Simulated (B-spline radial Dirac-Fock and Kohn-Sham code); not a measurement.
## The M4-N45N45 Auger spectrum of Cm⁴⁴⁺

System: the Cm⁴⁴⁺ ion, [Kr] 4d10 4f6.

Method: Dirac-Fock (average of configuration) total-energy differences with a finite nucleus, the Breit interaction including its frequency dependence, and self-energy and vacuum-polarisation corrections. Computed with a radial atomic solver. The two-hole levels come from diagonalising the Coulomb interaction among the jj configurations; intensities are independent-particle Coulomb rates. Kinetic energies are from the vacuum level. Electron correlation is not included. Open outer shells are spectators and are not coupled to the holes.

```
kinetic energy (eV)  J  leading jj holes (weight)  leading LS term (weight)
              816.4  0                N4N4 (0.99)                ³P0 (0.53)
              830.0  2                N4N4 (1.00)                ³F2 (0.63)
              887.7  4                N4N5 (1.00)                ¹G4 (0.85)
              888.6  1                N4N5 (1.00)                ³P1 (1.00)
              890.9  2                N4N5 (1.00)                ³P2 (0.51)
              896.3  3                N4N5 (1.00)                ³F3 (1.00)
              941.9  0                N5N5 (0.99)                ¹S0 (0.53)
              953.4  2                N5N5 (1.00)                ¹D2 (0.49)
              958.2  4                N5N5 (1.00)                ³F4 (0.85)
```

The intensity is shared as follows: 887.7 eV 28.9 %, 830.0 eV 25.4 %, 896.3 eV 14.4 %, 890.9 eV 13.3 %, 888.6 eV 9.0 %, 816.4 eV 8.4 %, 953.4 eV 0.4 %, 958.2 eV 0.1 %, 941.9 eV 0.1 %.

The strongest line, by its leading LS label ¹G4, lies at 887.7 eV. The mean weight of the leading component is 1.00 in jj and 0.71 in LS coupling, so jj labels describe these levels better.
